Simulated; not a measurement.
Cl3Ga (SMILES [Cl][Ga]([Cl])[Cl]), singlet, geometry from GFN2-xTB (such geometries of metal compounds can be far from the true shape).

The input:
Input:
```yaml
crystal:
  periodic: [false, false, false]
  atoms:
    - {symbol: Ga, position_ang: [0.00000000, 0.00000000, -0.00000000]}
    - {symbol: Cl, position_ang: [-1.75999983, -1.10581726, -0.20820478]}
    - {symbol: Cl, position_ang: [0.10032532, 1.95214694, -0.73677512]}
    - {symbol: Cl, position_ang: [1.65967451, -0.84632969, 0.94497990]}
basis:
  gaussian:
    orbitals: def2-TZVP
hamiltonian:
  xc: hf
```

Question: Predict the number of basis functions from the program with HF/def2-TZVP.

Answer: 159

Question: Estimate the total energy that HF/def2-TZVP returns for this input.

Answer: -3301.9700 Eh
